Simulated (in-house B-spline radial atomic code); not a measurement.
Ionisation energies along the 31-electron series, configuration 1s2 2s2 2p6 3s2 3p6 3d10 4s2 4p1/2(1), as differences of self-consistent energies. Dirac energy differences include first-order Breit, QED and recoil terms. NIST's values go from ground level to ground level; the uncertainty of those that are theory runs from under 0.1 % in few-electron ions to several per cent in heavy many-electron ones. Computed with an all-electron radial atomic-structure program (B-spline basis): Dirac-Hartree-Fock, jj configuration that fills j = l - 1/2 first, finite nuclei.

| ion | configuration after | ionisation energy (eV) | IE/(q+1)² (eV) | -ε less Coulomb ΔSCF (eV) | Breit and QED recoil part (eV) | tabulated value (eV) | tabulated kind | computed minus tabulated (eV) |
| --- | --- | --- | --- | --- | --- | --- | --- | --- |
| Tm38+ | [Ar] 3d10 4s2 | 1760.6 | 1.1575 | 0.34118 | -2.0704 | 1761 | tabulated theory | 0 |
| Yb39+ | [Ar] 3d10 4s2 | 1845.3 | 1.1533 | 0.345 | -2.2138 | 1845 | tabulated theory | 0 |
| Lu40+ | [Ar] 3d10 4s2 | 1932.2 | 1.1494 | 0.34887 | -2.3645 | 1933 | tabulated theory | -1 |
| Hf41+ | [Ar] 3d10 4s2 | 2021.2 | 1.1458 | 0.35279 | -2.5227 | 2022 | tabulated theory | -1 |
| Ta42+ | [Ar] 3d10 4s2 | 2112.5 | 1.1425 | 0.35677 | -2.6886 | 2113 | tabulated theory | -1 |
| W43+ | [Ar] 3d10 4s2 | 2205.9 | 1.1394 | 0.3608 | -2.8627 | 2210 | semi-empirical | -4 |
| Re44+ | [Ar] 3d10 4s2 | 2301.6 | 1.1366 | 0.3649 | -3.0451 | 2302 | tabulated theory | 0 |
| Os45+ | [Ar] 3d10 4s2 | 2399.6 | 1.134 | 0.36906 | -3.2362 | 2400 | tabulated theory | 0 |
| Ir46+ | [Ar] 3d10 4s2 | 2499.8 | 1.1317 | 0.37329 | -3.4364 | 2500 | tabulated theory | 0 |
| Pt47+ | [Ar] 3d10 4s2 | 2602.4 | 1.1295 | 0.3776 | -3.6459 | 2603 | tabulated theory | -1 |
| Au48+ | [Ar] 3d10 4s2 | 2707.3 | 1.1276 | 0.382 | -3.8653 | 2708 | tabulated theory | -1 |
| Hg49+ | [Ar] 3d10 4s2 | ? | ? | ? | ? | ? | tabulated theory | ? |
| Tl50+ | [Ar] 3d10 4s2 | 2924.3 | 1.1243 | 0.39104 | -4.3347 | 2925 | tabulated theory | -1 |
| Pb51+ | [Ar] 3d10 4s2 | 3036.4 | 1.1229 | 0.39571 | -4.5857 | 3036 | tabulated theory | 0 |
| Bi52+ | [Ar] 3d10 4s2 | 3150.9 | 1.1217 | 0.40048 | -4.848 | 3151 | tabulated theory | 0 |
| Po53+ | [Ar] 3d10 4s2 | 3268.0 | 1.1207 | 0.40535 | -5.1222 | 3268 | tabulated theory | 0 |
| At54+ | [Ar] 3d10 4s2 | ? | ? | ? | ? | ? | tabulated theory | ? |
| Rn55+ | [Ar] 3d10 4s2 | ? | ? | ? | ? | ? | tabulated theory | ? |
| Fr56+ | [Ar] 3d10 4s2 | 3634.6 | 1.1187 | 0.42069 | -6.0208 | 3635 | tabulated theory | 0 |
| Ra57+ | [Ar] 3d10 4s2 | 3762.0 | 1.1183 | 0.42606 | -6.3474 | 3762 | tabulated theory | 0 |
| Ac58+ | [Ar] 3d10 4s2 | 3892.1 | 1.1181 | 0.43157 | -6.6885 | 3893 | tabulated theory | -1 |
| Th59+ | [Ar] 3d10 4s2 | 4025.0 | 1.1181 | 0.43723 | -7.0445 | 4025 | tabulated theory | 0 |
| Pa60+ | [Ar] 3d10 4s2 | 4160.6 | 1.1182 | 0.44305 | -7.4164 | 4161 | tabulated theory | 0 |

(1) Fill in the row of Hg49+.

(2) Fill in the row of At54+.

(3) Fill in the row of Rn55+.

## Answers

(1) ionisation energy (eV): 2814.6; IE/(q+1)² (eV): 1.1258; -ε less Coulomb ΔSCF (eV): 0.38647; Breit and QED recoil part (eV): -4.0947; tabulated value (eV): 2815; computed minus tabulated (eV): 0.

(2) ionisation energy (eV): 3387.6; IE/(q+1)² (eV): 1.1199; -ε less Coulomb ΔSCF (eV): 0.41034; Breit and QED recoil part (eV): -5.4088; tabulated value (eV): 3388; computed minus tabulated (eV): 0.

(3) ionisation energy (eV): 3509.8; IE/(q+1)² (eV): 1.1192; -ε less Coulomb ΔSCF (eV): 0.41545; Breit and QED recoil part (eV): -5.7081; tabulated value (eV): 3510; computed minus tabulated (eV): 0.

Run times: 46 timed runs behind this took 0.3 to 0.96 s of wall time each (median 0.49 s), on one thread (processor not recorded).
